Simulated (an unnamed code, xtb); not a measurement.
Bond length: GFN2-xTB against PBE0 for 12 species with Si–Si bonds (Å; each level at its own relaxed geometries; xtb for GFN2-xTB; the unnamed code for the rest; where no basis is named, def2-TZVP; DFT functionals carry a dispersion term only where D3 is named).

```csv
species,quantity,GFN2-xTB
"C2H9ClSi2 (SMILES C[SiH2][SiH2]CCl), singlet",mean Si–Si bond,2.319
"C2H11NSi2 (SMILES C[SiH2][SiH2]CN), singlet",mean Si–Si bond,2.319
"CH9NSi2 (SMILES CN[SiH2][SiH3]), singlet",mean Si–Si bond,2.304
"CH7ClSi2 (SMILES C[Si@H]([SiH3])Cl), singlet",mean Si–Si bond,2.318
"C2H8F2Si2 (SMILES FC[SiH]([SiH3])CF), singlet",mean Si–Si bond,2.321
"C2H8Cl2Si2 (SMILES CC[Si]([SiH3])(Cl)Cl), singlet",mean Si–Si bond,2.325
"C2H9NSi2, CC[Si@H]1N[SiH2]1 (C1), singlet",mean Si–Si bond,2.281
"C2H6OSi2 (SMILES C1=C[SiH2][SiH2]O1), singlet",mean Si–Si bond,2.307
"C2H5ClSi2 (SMILES [SiH3][SiH2]C#CCl), singlet",mean Si–Si bond,2.312
"H8O3Si3 (SMILES O[Si](O)([SiH3])O[SiH3]), singlet",mean Si–Si bond,2.279
"ClH5OSi2 (SMILES O[Si@@H]([SiH3])Cl), singlet",mean Si–Si bond,2.303
"H4O2Si3, bonds 4 H–Si, 4 O–Si, 1 Si–Si (C2v), singlet",mean Si–Si bond,2.311
```

Q: Predict the sign and size of the difference between GFN2-xTB and PBE0 for these rows.

A: Over these rows GFN2-xTB lies above PBE0 in 1 and below it in 11. Mean signed difference -0.026 Å (median -0.028), mean absolute 0.034 Å. Range: -0.058 (H8O3Si3 (SMILES O[Si](O)([SiH3])O[SiH3]), singlet) to +0.047 (C2H9NSi2, CC[Si@H]1N[SiH2]1 (C1), singlet); nearest: C2H8Cl2Si2 (SMILES CC[Si]([SiH3])(Cl)Cl), singlet.

```csv
species,quantity,GFN2-xTB,PBE,PBE0,GFN2-xTB − PBE0
"C2H9ClSi2 (SMILES C[SiH2][SiH2]CCl), singlet",mean Si–Si bond,2.319,2.355,2.347,-0.027
"C2H11NSi2 (SMILES C[SiH2][SiH2]CN), singlet",mean Si–Si bond,2.319,2.355,2.346,-0.027
"CH9NSi2 (SMILES CN[SiH2][SiH3]), singlet",mean Si–Si bond,2.304,2.356,2.348,-0.044
"CH7ClSi2 (SMILES C[Si@H]([SiH3])Cl), singlet",mean Si–Si bond,2.318,2.352,2.343,-0.025
"C2H8F2Si2 (SMILES FC[SiH]([SiH3])CF), singlet",mean Si–Si bond,2.321,2.355,2.347,-0.026
"C2H8Cl2Si2 (SMILES CC[Si]([SiH3])(Cl)Cl), singlet",mean Si–Si bond,2.325,2.352,2.342,-0.017
"C2H9NSi2, CC[Si@H]1N[SiH2]1 (C1), singlet",mean Si–Si bond,2.281,2.252,2.234,+0.047
"C2H6OSi2 (SMILES C1=C[SiH2][SiH2]O1), singlet",mean Si–Si bond,2.307,2.346,2.336,-0.029
"C2H5ClSi2 (SMILES [SiH3][SiH2]C#CCl), singlet",mean Si–Si bond,2.312,2.353,2.343,-0.031
"H8O3Si3 (SMILES O[Si](O)([SiH3])O[SiH3]), singlet",mean Si–Si bond,2.279,2.347,2.337,-0.058
"ClH5OSi2 (SMILES O[Si@@H]([SiH3])Cl), singlet",mean Si–Si bond,2.303,2.347,2.337,-0.035
"H4O2Si3, bonds 4 H–Si, 4 O–Si, 1 Si–Si (C2v), singlet",mean Si–Si bond,2.311,2.362,2.352,-0.041
```

PBE0 is itself an approximate functional, so these are differences between two approximations. How the rows were picked: each rests on the lowest structure that PBE0 found for a species, here main-group singlets alone whose bonds of this kind lie within 0.06 Å of each other, and only if it has the bonds drawn (isomer and cluster sets apart). 102 such values of this class stand on points that pass the checks (modes over 15 cm⁻¹, clear bonding, no singlet with degenerate open orbitals and, where defined, T1 under 0.022 for singlets or 0.03 for open shells and <S²> within 0.1 of the pure value); species with a large T1 in CCSD(T) are not taken. For 42 of them GFN2-xTB reaches like points (same bonds, angles within 12°, torsions within 30°, angle sums at three-coordinate atoms within 8°) that pass too; the other 60 are left out, so the spread may be understated. These 12, one a species, are a random draw from those not tabulated elsewhere. Differences are taken before rounding.
